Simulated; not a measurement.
Results of a calculation; reference values are marked as such.
Neutral moscovium, 115 electrons, occupied as [Rn] 5f14 6d10 7s2 7p3 (a chosen configuration; the ground configuration is not known).

Code: a radial shooting solver on a logarithmic mesh with Libxc functionals. Model: scalar-relativistic Kohn-Sham, RPBE, spin-polarised, spherical densities, finite nucleus; open shells are filled with parallel spins first (spin-orbit coupling, left out, can overturn this in heavy ions); Fermi nuclear charge, rms radius 6.1 fm (estimated from 0.836 A^(1/3) + 0.57 fm).

Energy parts (Ry):
total: -100856.0931
kinetic: 136873.9961
electron-nucleus: -271799.0922
Hartree: 35509.3445
exchange-correlation: -1440.3415

Orbitals (lengths in bohr, moments of r in powers of bohr; <r^-3> diverges for s and p1/2):
orbital  occ.  eigenvalue (Ry)  <r^-3>
1s up       1        -15203.84       -
1s down     1        -15203.83       -
2s up       1        -3138.115       -
2s down     1        -3138.114       -
2p up       3        -2309.187  132400
2p down     3        -2309.186  132400
3s up       1        -847.0036       -
3s down     1        -847.0027       -
3p up       3        -626.7562   35270
3p down     3        -626.7553   35270
3d up       5        -500.6266    2963
3d down     5        -500.6259    2963
4s up       1        -245.5901       -
4s down     1        -245.5890       -
4p up       3        -174.4285   10360
4p down     3        -174.4273   10360
4d up       5        -126.5029   824.2
4d down     5        -126.5017   824.2
4f up       7        -83.03870   193.4
4f down     7        -83.03756   193.4
5s up       1        -65.69640       -
5s down     1        -65.69421       -
5p up       3        -41.86273    3020
5p down     3        -41.86080    3020
5d up       5        -24.22228   214.4
5d down     5        -24.21974   214.4
6s up       1        -12.94621       -
6s down     1        -12.94041       -
5f up       7         -8.20926   38.16
5f down     7         -8.20572   38.17
6p up       3         -6.29143   649.2
6p down     3         -6.28781   649.1
6d up       5         -1.58823   29.39
6d down     5         -1.56408   30.06
7s up       1         -1.37454       -
7s down     1         -1.28993       -
7p up       3         -0.34915   52.36
7p down     0         -0.22501   51.98

The highest occupied level is 7p up at -4.750 eV. The spin density at the nucleus is -191.1 e/bohr^3 (1s -5.1, 2s 2.5, 3s 1.3, 4s 0.2, 5s 1.5, 6s 4.7, 7s -196.5). The density falls to 0.001 e/bohr^3 at r = 4.87 bohr.

Cost: the run behind this needed 0.55 s of wall time on one thread (processor not recorded).
